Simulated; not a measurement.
CH$_{5}$B$_{2}$FO at its PBE0-D4/def2-TZVP geometry, where that method's forces vanish. The species carries charge 0 and has multiplicity 1. The bonds changed during the relaxation, so this is another structure than the one it started from.

```xyz
10

B    -0.1395    0.6472   -0.8372
C    -0.5328   -0.2293    0.3858
B     0.9781   -0.3660    0.5380
O    -1.5559   -0.7436    0.9561
F    -0.3787    0.2279   -2.1113
H    -0.1403    1.8272   -0.5850
H     1.2473    0.3709   -0.5448
H     1.3454   -1.4938    0.3285
H     1.5511    0.2700    1.3807
H    -2.3748   -0.5104    0.4894
```

(1) What forces (eV/Å) does r2SCAN-D4/def2-TZVPP give on these atoms? (Estimate.)

Results:

(1) Computed: 
```
B1  -0.059  0.058  0.139
C2   0.446  0.249 -0.263
B3  -0.045 -0.041  0.019
O4  -0.331 -0.239  0.263
F5  -0.011 -0.043 -0.142
H6   0.010 -0.001 -0.016
H7   0.010  0.010  0.024
H8   0.005  0.012  0.029
H9   0.016 -0.023 -0.020
H10 -0.041  0.018 -0.031
```

Wall times of runs on this molecule (10 atoms): PBE0-D4/def2-TZVPP single point, 2.8 s; PBE0-D4/def2-TZVP vibrational analysis, 2.3 min. They ran on 2 threads of Arm Neoverse V2. The hosts were shared with other jobs. The program was a development build.
